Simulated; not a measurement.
These are the eigenvalues of the occupied orbitals of an atom or ion with whole-number occupations (Ry). Method: Dirac Kohn-Sham, PW91, spin-unpolarised, spherical densities, finite nucleus; Fermi nuclear charge, rms radius of each element as measured or else 0.836 A^(1/3) + 0.57 fm; computed with a radial shooting solver on a logarithmic mesh with Libxc functionals.

orbital  eigenvalue
1s1/2     -15891.41
2s1/2     -3303.296
2p1/2     -3236.724
2p3/2     -2205.599
3s1/2     -895.0738
3p1/2     -858.8400
3p3/2     -607.5548
3d3/2     -547.2101
3d5/2     -506.9446
4s1/2     -262.1212
4p1/2     -243.5133
4p3/2     -170.8432
4d3/2     -141.1768
4d5/2     -130.0739
4f5/2     -91.28875
4f7/2     -87.97472
5s1/2     -71.64623
5p1/2     -62.99580
5p3/2     -41.49920
5d3/2     -28.71481
5d5/2     -25.78045
6s1/2     -14.92408
6p1/2     -11.56790
5f5/2     -10.47436
5f7/2      -9.80191
6p3/2      -6.54224
6d3/2      -2.50684
6d5/2      -2.04761
7s1/2      -1.76294
7p1/2      -0.92327
7p3/2      -0.35503

Which element is it, and in what charge state? The configuration may be excited. Open shells, if any, are shared by 2j + 1.

Answer. Z = 117, tennessine, charge 0: Ts in [Rn] 5f14 6d10 7s2 7p5. The list shows which subshells hold electrons but not how many an open one holds; the 1s level, -7945.7 hartree, gives Z - s = 126.1 by -(Z - s)^2/2, which with screening and relativity narrows Z to a few neighbours, and the depths of the outer levels then fix element, charge and occupations together.

Cost: the run behind this took 0.22 s on one thread (processor not recorded).
